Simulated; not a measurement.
Abstraction of Cl: Si(CH3)(SiH3)Cl2 + C4H9O → Si(CH3)(SiH3)Cl + C4H9ClO

Species: Si(CH3)(SiH3)Cl2, singlet; C4H9O `[CH2]COCC`, doublet; Si(CH3)(SiH3)Cl, doublet; C4H9ClO (2-chloroethyl ethyl ether) `CCOCCCl`, singlet. A radical takes Cl: the energy is the difference in strength between the Si–Cl bond broken and the C–Cl bond made.

Shapes, held fixed at every level: PBE0-D4/def2-TZVP. Flexible molecules stand in one conformer, not always the lowest. Programs: an electronic-structure code. Electronic energies: no zero-point or thermal term.

| level | kind | ΔE (kJ/mol) | less CCSD(T)/CBS estimate |
| --- | --- | --- | --- |
| HF/def2-TZVPP | Hartree–Fock | +114.5 | +21.4 |
| r2SCAN-D4/def2-TZVPP | meta-GGA | +99.4 | +6.3 |
| B3LYP-D4/def2-TZVPP | global hybrid | +93.6 | +0.5 |
| wB97M-V/def2-TZVPP | range-separated hybrid | +97.9 | +4.8 |
| B2PLYP/def2-TZVPP | double hybrid | +90.8 | -2.3 |
| CCSD(T)/def2-TZVPP | coupled cluster or CI | +90.5 | -2.6 |
| CCSD(T)/CBS estimate | coupled cluster or CI | +93.1 | 0.0 |

The highest level, CCSD(T)/CBS estimate, gives ΔE = +93.1 kJ/mol; the levels span +90.5 to +114.5. The column of differences is taken from that level and isn't an error. No measured value is set beside it here. Open shells run unrestricted unless RO is named. The CBS estimate extrapolates MP2 from def2-TZVPP and def2-QZVPP and adds CCSD(T) − MP2 in the triple-zeta set, cores frozen.

Cost: 22 of the runs behind this (inputs of 10 to 15 atoms) took 2.6 s to 19 min of wall time each (median 7.8 s), on 2 to 4 threads of AMD EPYC 7R13 or Arm Neoverse V2 (where recorded), plus one NVIDIA H100 GPU for 11 of the runs. Some hosts and some GPUs were shared, and the program was a development build.
